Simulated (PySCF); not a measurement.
Species: C3HN3O.
Geometry (GFN2-xTB, Å), atoms numbered from 1 in this order:
```xyz
8
C3HN3O angstrom
N      3.0714   -0.2999    0.3307
C      1.9474   -0.1173    0.2247
C      0.5620    0.1116    0.0950
N     -0.0513    1.2579    0.1721
N     -1.3505    1.0158   -0.0084
C     -1.4782   -0.2579   -0.1872
O     -0.3074   -0.9003   -0.1354
H     -2.3842   -0.8003   -0.3605
```

NICS = −σ at a ghost point: NICS(0) at the centroid of the ring atoms, NICS(1) 1 Å to either side along the normal of their mean plane, zz for the tensor component along that normal. Level: GIAO PBE0/pcSseg-1 (PySCF, non-relativistic, gas phase) on the GFN2-xTB geometry, one conformer.

Ring bond lengths (Å), with Mayer bond orders in brackets: C3–N4 1.302 (1.61), N4–N5 1.334 (1.21), N5–C6 1.293 (1.67), C6–O7 1.336 (1.13), O7–C3 1.354 (1.04).

What do the NICS probes read (ppm)?

| ring | type | NICS(0) | NICS(1), two faces | NICS(1)zz, two faces | rms pucker (Å) | centre to ring atoms, mean (Å) |
| --- | --- | --- | --- | --- | --- | --- |
| C3–N4–N5–C6–O7 | 5-membered ring with 2 N and O; formal bonds all aromatic | -11.7 | -11.5 / -11.5 | -29.8 / -29.8 | 0.00 | 1.13 |

What do they say, and how far can they be read as aromaticity?

- C3–N4–N5–C6–O7: mean NICS(1)zz -29.8 ppm, shielded, aromatic by this magnetic criterion (flat ring, no four-coordinate atom).

How equal are the bonds by HOMA? HOMA = 1 − mean of α(R − Ropt)² over the ring bonds, with Krygowski's 1993 parameters (CN: Ropt 1.334 Å, α 93.52 Å⁻²; CO: Ropt 1.265 Å, α 157.38 Å⁻²; NN: Ropt 1.309 Å, α 130.33 Å⁻²).

- C3–N4–N5–C6–O7: HOMA 0.52; the largest term is that of O7–C3, α(R − Ropt)² = 1.24.

What field does 9.4 T along the ring normal induce along that normal at the first NICS(1) probe listed for ring C3–N4–N5–C6–O7, 1 Å off the ring?

NICSzz × B0 = -29.8 ppm × 9.4 T = -280 μT, against the applied field.

What are the shieldings of the ring atoms and their hydrogens in the same run (means over atoms taken as equivalent)?

```tsv
atoms	environment	σ isotropic (ppm)
C3	substituted aromatic carbon	36.2
N4	pyridine-type nitrogen	-122.6
N5	pyridine-type nitrogen	-95.0
C6	aromatic CH next to a ring nitrogen	27.2
O7	furan-type oxygen	-8.4
H8	aromatic hydrogen	23.24
```

Hardware: Arm Neoverse V1, one thread (shared host). Cost: 9.2 s wall. This is the whole shielding run at PBE0/pcSseg-1, SCF included.
